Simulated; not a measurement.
What each rung costs, and what it gives

Saddle point of C₂H₈OSi, singlet (C₂H₈OSi (C[SiH](C)O) → CH₄OSi ([CH3][SiH][O]) + CH₄; bonds formed: C2–H4; bonds broken: Si1–C2, O3–H4), PBE0-D4/def2-TZVP structure:

```
12
angstrom
Si -0.2867 -0.3080 -0.7837
C 1.0610 1.0858 0.0951
O 0.8847 -1.0205 -1.5452
H 1.3143 0.0853 -0.7376
H -1.2336 0.5847 -1.5104
C -1.1402 -1.0414 0.6864
H 0.1910 1.7546 0.1392
H 1.3529 0.8000 1.1037
H 1.8444 1.6873 -0.3736
H -1.7075 -0.2944 1.2469
H -0.4314 -1.5377 1.3515
H -1.8488 -1.7957 0.3277
```

Barriers are electronic and count from the start structure reached by relaxing down the imaginary mode.

Program: an electronic-structure code. Basis: as named in each row. Cores are frozen in the correlated methods. B3LYP uses VWN-RPA correlation. Extrapolation: Hartree–Fock as exp(−7.88 √X), correlation as X^−2.97.

Times are rough, for one single point on 4 threads of a shared host (Arm Neoverse V1).

The estimate by CCSD(T) at an estimated basis limit (MP2 extrapolated from triple and quadruple zeta, plus CCSD(T) − MP2 in triple zeta) is 68.22 kcal/mol.

| method | basis | time (s) | barrier (kcal/mol) | method less estimate |
| --- | --- | --- | --- | --- |
| HF | STO-3G | under 1 | 160.38 | 92.16 |
| PBE-D4 | STO-3G | under 1 | 106.13 | 37.91 |
| SPW92 | def2-SVP | under 1 | 58.52 | -9.70 |
| B3LYP-D4 | 6-31G | under 1 | 82.50 | 14.28 |
| PBE-D4 | def2-SVP | under 1 | 61.32 | -6.90 |
| PBE0-D4 | def2-SVP | under 1 | 68.04 | -0.18 |
| SPW92 | def2-TZVPP | 1 | 56.48 | -11.74 |
| PBE-D4 | def2-TZVPP | 2 | 59.20 | -9.02 |
| BLYP-D4 | def2-TZVPP | 2 | 61.83 | -6.39 |
| B3LYP-D4 | def2-TZVPP | 2 | 66.59 | -1.63 |
| BHLYP-D4 | def2-TZVPP | 2 | 73.42 | 5.20 |
| CAM-B3LYP-D4 | def2-TZVPP | 3 | 68.53 | 0.31 |
| PBE0-D4 | def2-TZVPP | 3 | 65.32 | -2.90 |
| wB97M-V | def2-SVP | 3 | 70.13 | 1.91 |
| CCSD(T) | def2-SVP | 4 | 73.05 | 4.83 |
| r2SCAN-D4 | def2-TZVPP | 4 | 63.18 | -5.04 |
| r2SCAN0-D4 | def2-TZVPP | 4 | 67.52 | -0.70 |
| B2PLYP | def2-TZVPP | 5 | 66.97 | -1.25 |
| PBE-QIDH | def2-TZVPP | 5 | 68.23 | 0.01 |
| RPA on PBE | def2-TZVPP | 6 | 67.72 | -0.50 |
| wB97X-V | def2-TZVPP | 7 | 68.49 | 0.27 |
| wB97M-V | def2-TZVPP | 8 | 67.48 | -0.74 |
| B97M-V | def2-TZVPP | 8 | 66.40 | -1.82 |
| MP2 | def2-QZVPP | 22 | 65.93 | -2.29 |
| CCSD(T) | def2-TZVPP | 110 | 68.71 | 0.49 |

All methods are single points on the PBE0-D4 structures.

No T1 diagnostic of these runs exceeds 0.017.

Labels in which every atom is bracketed show which atoms are joined, not bond orders.
